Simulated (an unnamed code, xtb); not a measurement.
Molecule: HO3, charge 0, multiplicity 2. SMILES: [O]OO

Atoms: O1, O2, H3, O4. Bonds: O1-O2, O1-H3, O2-O4.

Optimised bond lengths (Å) and angles (degrees) at several levels: GFN1-xTB with xtb; SVWN5/def2-TZVP with the unnamed code; PBE0/def2-TZVP with the unnamed code; wB97X-V/def2-TZVP with the unnamed code; MP2/def2-TZVP with the unnamed code.

```csv
coordinate,GFN1-xTB,SVWN5/def2-TZVP,PBE0/def2-TZVP,wB97X-V/def2-TZVP,MP2/def2-TZVP
O1-O2,1.418,…,1.498,1.476,1.437
O1-H3,0.974,…,0.969,0.971,0.974
O2-O4,1.260,…,1.227,1.240,1.241
O2-O1-H3,102.2,…,98.9,99.4,99.3
O1-O2-O4,112.7,…,110.1,109.3,109.3
```

**Question.** What belongs in the gaps?

**Answer.** 
- O1-O2, SVWN5/def2-TZVP: 1.564
- O1-H3, SVWN5/def2-TZVP: 0.984
- O2-O4, SVWN5/def2-TZVP: 1.216
- O2-O1-H3, SVWN5/def2-TZVP: 97.6
- O1-O2-O4, SVWN5/def2-TZVP: 111.2
